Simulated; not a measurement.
## Worked example: C3H4 + C2H8OSi → C2H4Si + C3H8O

Gas-phase species: C3H4 (propyne) `C#CC`, singlet; C2H8OSi `CCO[SiH3]`, singlet; C2H4Si (ethynylsilane) `C#C[SiH3]`, singlet; C3H8O (methoxyethane) `CCOC`, singlet. The partners trade CH3 for SiH3: C–CH3 and O–SiH3 bonds give way to C–SiH3 and O–CH3.

Shapes, held fixed at every level: PBE0-D4/def2-TZVP. Flexible molecules stand in one conformer, not always the lowest. Programs: an electronic-structure code. The zero-point and thermal change to 298 K, harmonic and unscaled (PBE0-D4/def2-TZVP), is +0.6 kJ/mol.

At CCSD(T)/CBS estimate; 1 Eh = 2625.50 kJ/mol:

| species | energy (Eh) |
| --- | --- |
| C3H4 | -116.496267 |
| C2H8OSi | -445.196142 |
| C2H4Si | -367.520812 |
| C3H8O | -194.128618 |

Work out ΔH(298 K) of the reaction at this level.


1. Products less reactants: (-367.520812) + (-194.128618) − [(-116.496267) + (-445.196142)] = 0.042979 Eh = +112.8 kJ/mol.
2. With the thermal change: +112.8 + (+0.6) = +113.4 kJ/mol.

Other levels give +107.6 (PBE-D4/def2-TZVPP) to +116.5 kJ/mol (MP2/def2-TZVPP). No measured value is set beside it here. The CBS estimate extrapolates MP2 from def2-TZVPP and def2-QZVPP and adds CCSD(T) − MP2 in the triple-zeta set, cores frozen.

Run times: 27 of the runs behind this (inputs of 7 to 12 atoms) took 0.4 s to 5.2 min of wall time each (median 4.9 s), on 2 to 4 threads of Arm Neoverse V1 (where recorded). Some hosts were shared, and the program was a development build.
